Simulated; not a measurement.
The gadolinium ion Gd45+, 19 electrons, occupied as [Ne] 3s1 3p6 3d1 4d1 (not the ground configuration). Method: scalar-relativistic Kohn-Sham, r2SCAN, spin-unpolarised, spherical densities, finite nucleus; meta-GGA in the generalised Kohn-Sham scheme; Fermi nuclear charge, rms radius 5.1569 fm; computed with a radial shooting solver on a logarithmic mesh with Libxc functionals.

Radial electron density D(r) = 4 pi r^2 rho(r):

```
   r/bohr * D(r) (the largest magnitude, 105, reaches the edge; | marks zero)
 0.001115 |  *
 0.001417 |   *
 0.001787 |    *
 0.002272 |       *
 0.002865 |          *
 0.003642 |              *
 0.004593 |                   *
 0.005839 |                         *
 0.007364 |                               *
 0.009362 |                                     *
   0.0119 |                                          *
  0.01501 |                                           *
  0.01908 |                                          *
  0.02406 |                                        *
  0.03059 |                                       *
  0.03858 |                                          *
  0.04904 |                                                 *
  0.06185 |                                                      *
  0.07862 |                                                 *
  0.09915 |                                    *
    0.126 |                        *
    0.159 |                      *
   0.2021 |                        *
   0.2548 |                  *
    0.324 |        *
   0.4086 |  *
   0.5194 |*
    0.655 *
   0.8327 *
     1.05 *
```

D(r) has 3 maxima, at r = 0.0153, 0.0633, 0.191 bohr, and minima at 0.0292, 0.147 bohr, inside which lie 1.94, 10.83 electrons.

Cost: the calculation behind this needed 0.1 s on one thread (processor not recorded).
